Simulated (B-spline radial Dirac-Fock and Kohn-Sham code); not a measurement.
**Photoemission from Th³⁺ at 1910 eV, detector at θ = 54.7°, φ = 180°**

System: thorium as Th³⁺, configuration [Rn] 5f1. Calculated with an atomic code on a B-spline grid, using Dirac-Hartree-Slater photoionisation with a Latter tail; cross sections with all multipoles, angular parameters from the dipole term and its interference with E2. Thresholds are orbital energies of the model. For linearly polarised light dσ/dΩ = σ/(4π) [1 + β P₂(cos θ) + (δ + γ cos²θ) sin θ cos φ], with θ from the polarisation vector and φ the angle between the beam and the projection of the electron momentum on the plane normal to the polarisation. The dipole factor is 1 + βP₂ and the non-dipole term is the rest of the bracket. Open shells are filled statistically over j.

```csv
subshell,threshold (eV),σ (kb),β,γ,δ,dipole factor,non-dipole term,dσ/dΩ (kb/sr)
4s,1329.2,20.2,1.65,0.91,0.003,1.001,-0.250,1.21
4p1/2,1181.0,21.3,1.18,0.68,0.049,1.001,-0.226,1.32
4p3/2,974.3,73.0,1.22,0.38,0.024,1.001,-0.123,5.10
4d3/2,733.0,103,0.99,0.02,0.009,1.001,-0.014,8.08
4d5/2,694.4,150,1.18,-0.01,0.008,1.001,-0.004,11.9
4f5/2,376.3,125,1.03,0.17,0.080,1.001,-0.110,8.83
4f7/2,366.3,157,1.03,0.18,0.080,1.001,-0.115,11.1
5s,313.1,6.55,1.73,0.60,-0.001,1.002,-0.162,0.438
5p1/2,255.8,6.63,1.56,0.45,-0.007,1.001,-0.118,0.466
5p3/2,207.8,18.8,1.48,0.22,-0.004,1.001,-0.057,1.41
5d3/2,122.8,19.2,1.24,-0.03,0.004,1.001,+0.004,1.54
5d5/2,115.6,27.4,1.36,-0.04,0.005,1.001,+0.007,2.20
5f5/2,28.95,0.641,1.11,0.22,0.074,1.001,-0.119,0.0450
5f7/2,28.18,0.797,1.10,0.23,0.075,1.001,-0.124,0.0556
6s,70.60,1.44,1.75,0.54,-0.001,1.002,-0.146,0.0980
6p1/2,53.74,1.26,1.60,0.39,-0.009,1.001,-0.099,0.0902
6p3/2,45.32,3.28,1.51,0.19,-0.005,1.001,-0.046,0.249
```
